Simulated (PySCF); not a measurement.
**From a computed spectrum to the compound**

A species of 7 atoms with charge 1 has these harmonic modes (PBE0, small Gaussian bases with core potentials, PySCF 2.14.0):

| cm⁻¹ | km/mol | symmetry |
| --- | --- | --- |
| 84 | 0.0 | a2 |
| 131 | 6.3 | b1 |
| 333 | 25.9 | a1 |
| 342 | 12.7 | a1 |
| 363 | 20.2 | b2 |
| 492 | 51.8 | b1 |
| 552 | 4.0 | b2 |
| 596 | 18.2 | a1 |
| 799 | 97.5 | b2 |
| 827 | 0.0 | a2 |
| 890 | 177.9 | a1 |
| 986 | 36.9 | b2 |
| 1195 | 540.8 | a1 |
| 1953 | 114.0 | b2 |
| 1968 | 585.6 | a1 |

Which species is it, and in which structure?

[La(ox)]+ (singlet):
```xyz
7

La    0.0000    0.0000   -1.1151
O     1.2725    0.0000    0.5914
O    -1.2725    0.0000    0.5914
C     0.7850    0.0000    1.8666
C    -0.7850    0.0000    1.8666
O     1.4353    0.0000    2.8502
O    -1.4353    0.0000    2.8502
```
Ideal gas at 298.15 K and 1 bar: S = 345.5 J/(mol K), Cp = 93.8 J/(mol K), H − H(0 K) = 18.8 kJ/mol (rigid rotor, harmonic modes, spin degeneracy alone). 
 The answer isn't unique; the calculation gave this one.

The PySCF run behind this (7 atoms in its input) needed 77 s (wall time) on 2 threads of Intel Xeon 6975P-C (Granite Rapids). The host was shared with other jobs, which can slow a run.
